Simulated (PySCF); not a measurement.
Computed, not measured: PySCF 2.14.0, delta-SCF UKS SCAN, pcX-2 on the ionised atom, pcseg-1 elsewhere, spin-free X2C. Geometries: PBE0-D3(BJ)/def2-SVP; isolated species, one conformer each. Values against the vacuum level. The 2p values add to the ΔSCF energy of one spin-free hole a correction within the shell (spin–orbit coupling, ligand field).

Question: Order these sites by rising C 1s binding energy.
A. C1 in `[CH2:1]=[CH:2][O:3][SiH2:4][S:5][SiH3:6]`
B. Carbon in `CS[SiH2]N`
C. C6 in `[CH2:1]1[CH2:2][CH2:3][CH:4]([SiH:5]2[CH2:6][SiH2:7][CH2:8]2)[CH2:9]1`
D. C2 in `[F:1][CH2:2][C:3]#[C:4][CH2:5][F:6]`

Answer: C (289.21 eV), A (290.14 eV), B (291.29 eV), D (294.19 eV).

From the lowest up, the atoms are bonded to: 2 H and 2 Si (289.21); C (double bond) and 2 H (290.14); S and 3 H (291.29); F, C and 2 H (294.19).

Question: Order these sites by rising Si 1s binding energy.
A. Silicon in `CS[SiH2]N`
B. Si5 in `[CH2:1]1[CH2:2][CH2:3][CH:4]([SiH:5]2[CH2:6][SiH2:7][CH2:8]2)[CH2:9]1`
C. Si6 in `[CH2:1]=[CH:2][O:3][SiH2:4][S:5][SiH3:6]`

Answer: B (1845.71 eV), A (1847.06 eV), C (1847.31 eV).

The highest is bonded to S and 3 H, the lowest to 3 C and H; the range is 1.60 eV.

Question: Rank by computed Si 2p3/2 binding energy, lowest first.
A. Silicon in `CS[SiH2]N`
B. Si7 in `[CH2:1]1[CH2:2][CH2:3][CH:4]([SiH:5]2[CH2:6][SiH2:7][CH2:8]2)[CH2:9]1`
C. Si6 in `[CH2:1]=[CH:2][O:3][SiH2:4][S:5][SiH3:6]`

Answer: B (106.23 eV), A (107.14 eV), C (107.50 eV).

The highest is bonded to S and 3 H, the lowest to 2 C and 2 H; the range is 1.27 eV.

Timing: 4 timed runs behind this (inputs of 10 to 25 atoms) took 28 s to 3.1 min of wall time each, on one thread of various Arm Neoverse and Intel Xeon processors (where recorded). Some hosts were shared with other jobs, which can slow a run.
